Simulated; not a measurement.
Kinetic energies: the exact non-interacting value of the Kohn-Sham orbitals and orbital-free approximations, as 100 (|E| - |E exact|)/|E exact|, negative where the magnitude is too small. Species: Th4+ [Rn]; Rb+ [Kr]; He [He]; Mo [Kr] 4d5 5s1. Method: non-relativistic Kohn-Sham, r2SCAN, spin-polarised, spherical densities, point nucleus; meta-GGA in the generalised Kohn-Sham scheme; computed with a radial shooting solver on a logarithmic mesh with Libxc functionals. Every spin shell is full or empty, so the densities are truly spherical. Functionals are evaluated on that one density, not self-consistently.

functional	Th4+	Rb+	He	Mo
exact (hartree)	24356.9	2938.40	2.87260	3975.74
Thomas-Fermi	-4.43	-5.80	-10.95	-5.56
TF + vW	+29.62	+40.15	+89.05	+38.50
TF + vW/9	-0.64	-0.69	+0.16	-0.66
LC94	+0.05	+0.07	-0.16	+0.09
APBEK	+0.07	+0.14	-0.23	+0.16
revAPBEK	+0.20	+0.35	+0.65	+0.35
Perdew 92	-0.64	-0.68	+0.19	-0.65
Thakkar	-0.79	-0.46	+0.14	-0.49
Pearson	-0.78	-1.02	-4.63	-0.95
Ernzerhof	-0.45	-0.36	+3.46	-0.35

Cost: 4 timed runs behind this took 0.07 to 0.26 s of wall time each, on one thread (processor not recorded).
